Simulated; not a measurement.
Values are calculated unless marked as measured or tabulated.
Species: Zr IV. Configuration: [Kr] 5s1 (not the ground configuration).

Code: a radial shooting solver on a logarithmic mesh with Libxc functionals. Model: scalar-relativistic Kohn-Sham, PBE, spin-unpolarised, spherical densities, finite nucleus; Fermi nuclear charge, rms radius 4.2694 fm.

Energy parts (eV):
part                       energy
total                  -97872.675
kinetic                100636.087
electron-nucleus      -234488.806
Hartree                 39053.570
exchange-correlation    -3073.526

Orbitals (lengths in bohr, moments of r in powers of bohr; r(90%) holds 90 % of the orbital's charge):
1s: occ. 2; eigenvalue (eV) -17856.95; r(90%) 0.0664
2s: occ. 2; eigenvalue (eV) -2502.504; r(90%) 0.251
2p: occ. 6; eigenvalue (eV) -2235.142; r(90%) 0.231
3s: occ. 2; eigenvalue (eV) -437.1307; r(90%) 0.678
3p: occ. 6; eigenvalue (eV) -350.0241; r(90%) 0.700
3d: occ. 10; eigenvalue (eV) -207.1163; r(90%) 0.727
4s: occ. 2; eigenvalue (eV) -85.5236; r(90%) 1.73
4p: occ. 6; eigenvalue (eV) -62.8803; r(90%) 1.95
4d: occ. 0; eigenvalue (eV) -31.1164; r(90%) 2.72
4f: occ. 0; eigenvalue (eV) -11.1132; r(90%) 5.88
5s: occ. 1; eigenvalue (eV) -25.9974; r(90%) 4.07
5p: occ. 0; eigenvalue (eV) -20.4606; r(90%) 4.69

The highest occupied level is 5s at -25.997 eV. The configuration is held as typed, so some empty levels lie below it. The electron density at the nucleus is 7.612e+04 e/bohr^3 (large components only).

The calculation behind this took 0.15 s on one thread (processor not recorded).
